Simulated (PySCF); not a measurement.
Compound: C3H9NOSi2.
SMILES: `C=N[Si@H]1CC[SiH2]O1`

A linear-response calculation (PySCF, def2-SVPD basis, gas phase, vertical, core orbitals frozen in the response) gave these numbers; the functional is withheld.

Orbital energies (eV): HOMO-3 -10.14, HOMO-2 -10.08, HOMO-1 -9.54, HOMO -8.59, LUMO 0.14, LUMO+1 1.27, LUMO+2 1.36.

```
state  E (eV)       f  main configurations (H = HOMO, L = LUMO)
   S1    4.05  0.0005                                 H→L (96%)
   S2    6.85   0.045     H-1→L (66%), H→L+3 (14%), H-2→L (10%)
   S3    6.98   0.040      H→L+3 (70%), H-1→L (12%), H→L+2 (8%)
   S4    7.27   0.013     H→L+4 (35%), H→L+2 (26%), H→L+5 (18%)
   S5    7.46   0.017   H-3→L (24%), H-1→L+2 (21%), H-2→L (11%)
   S6    7.59   0.057   H→L+1 (52%), H-3→L (12%), H-1→L+1 (10%)
```

Triplets (Tamm–Dancoff): T1 3.44 eV, H→L (93%); T2 5.03 eV, H-4→L (51%), H-5→L (15%), H-1→L (12%); T3 6.71 eV, H→L+3 (53%), H-1→L (18%); T4 6.80 eV, H-1→L (40%), H→L+3 (26%).

Vertical ionisation energy by ΔSCF with the same functional: 9.36 eV. Mean static polarisability: 93.5 au.

Question: Which of these was used?
A. HF
B. PBE
C. PBE0
D. CAM-B3LYP

Answer: D. CAM-B3LYP is range-separated, 19% exact exchange at short range and 65% at long range (ω = 0.33 bohr⁻¹). In this run −ε(HOMO) = 8.59 eV differs from the ΔSCF value by -0.78 eV, and S1 differs from the orbital gap of 8.72 eV by -4.67 eV. The ratio −ε(HOMO)/IP is 0.92. Usual ranges for neutral molecules in this basis: 0.85 to 0.93 with CAM-B3LYP, 0.5 to 0.7 with PBE, 0.7 to 0.83 with PBE0; Hartree–Fock can't fall below 1, since the ion's relaxation only lowers the ΔSCF value. The other options: PBE, a GGA without exact exchange; HF, time-dependent Hartree–Fock, 100% exact exchange; PBE0, a global hybrid with 25% exact exchange.

Method: PySCF 2.14.0, density-fitted response routines, TDDFT CAM-B3LYP/def2-SVPD, vertical, gas phase, core orbitals frozen in the response. Isolated species at its PBE0-D3(BJ)/def2-SVP geometry (one conformer only).

The run took 6.0 min wall (grids of density and orbitals included) on an Arm Neoverse N1 with one thread, no GPU, on a shared host, and the process peaked at 1.1 GiB of memory.
